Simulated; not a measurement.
`[CH3][Al]([SiH3])[BH]O` + H₂ → `[CH3][AlH][SiH3]` + `BO`  (hydrogenolysis of the Al–B bond)

Gas-phase electronic energies from the program, PBE0-D4/def2-TZVP geometries. CCSD(T)/CBS is the MP2 limit (def2-TZVPP, def2-QZVPP) plus CCSD(T) − MP2 in def2-TZVPP, frozen cores. This one scheme is used for every species. Functionals use def2-TZVPP. Each species was taken in one conformer, which may not be the lowest.

`[CH3][Al]([SiH3])[BH]O`:

```xyz
13

C    -2.091    0.627   -0.832
Al   -0.304   -0.001   -0.343
Si    0.560    0.479    1.931
B     1.119   -1.104   -1.555
O     2.321   -1.426   -1.018
H    -2.141    1.720   -0.772
H    -2.843    0.249   -0.132
H    -2.388    0.332   -1.841
H     0.653    1.937    2.243
H     1.949   -0.060    2.099
H    -0.248   -0.146    3.021
H     0.977   -1.484   -2.689
H     2.436   -1.124   -0.110
```

H₂:

Z-matrix (Å, degrees):
```
H
H 1 0.746
```

`[CH3][AlH][SiH3]`:

Z-matrix (Å, degrees):
```
C
Al 1 1.953
H 1 1.092 2 113.7
H 1 1.096 2 110.5 3 -121.7
H 1 1.096 2 110.2 3 121.3
Si 2 2.461 1 120.6 3 -1.5
H 2 1.593 1 118.9 3 178.7
H 6 1.490 2 114.1 1 179.6
H 6 1.494 2 110.9 1 58.4
H 6 1.494 2 110.7 1 -59.3
```

`BO`:

```xyz
5

B     0.007   -0.253   -0.336
O     0.177    0.897    0.346
H     0.290   -0.238   -1.498
H    -0.410   -1.236    0.215
H    -0.064    0.831    1.274
```

CCSD(T)/CBS gives -57.9 kJ/mol.

Problem. Another level gave -47.2 kJ/mol. Which?
A. CAM-B3LYP/def2-TZVPP
B. LDA (SPW92)/def2-TZVPP
C. CCSD/def2-TZVPP
D. r2SCANh/def2-TZVPP

Solution. B. LDA (SPW92) -47.2, r2SCANh -59.5, CAM-B3LYP -72.2, CCSD/def2-TZVPP -66.1 kJ/mol.

Largest T1 diagnostic among the species: 0.014.

From r2SCAN to r2SCAN0 (25 % exact exchange), in def2-TZVPP and without D4, ΔE moves by −5.8 kJ/mol. The D4 term adds +8.0 kJ/mol with B3LYP and +4.7 kJ/mol with PBE0; it sums over pairs of atoms, weighted by their polarisabilities, and B3LYP, whose exchange is more repulsive, gets the larger term. At CCSD(T), def2-SVP lies −12.9 kJ/mol from the extrapolated value and def2-TZVPP −1.8 kJ/mol.

B3LYP here is the variant with VWN-RPA as its local correlation; programs differ in this.

CCSD(T)/CBS has its own doubt, a few kJ/mol and more with outer-core shells, so smaller differences from it don't rank the levels.

Wall times of runs on species here (2 to 13 atoms): CCSD(T)/def2-SVP single point (4 runs), 0.1 to 6.5 s each; PBE0-D4/def2-TZVPP single point (4 runs), 0.05 to 4.3 s each; PBE0-D4/def2-TZVP relaxation (4 runs), 0.15 s to 3.3 min each; CCSD(T)/def2-TZVPP single point (4 runs), 0.1 s to 3 min each; MP2/def2-QZVPP single point (2 runs), 21 to 54 s each; PBE0-D4/def2-TZVP vibrational analysis (4 runs), 0.15 s to 4.4 min each. They ran on 2 to 4 threads of Intel Xeon Platinum 8375C (where recorded). Some hosts were shared, and the program was a development build.
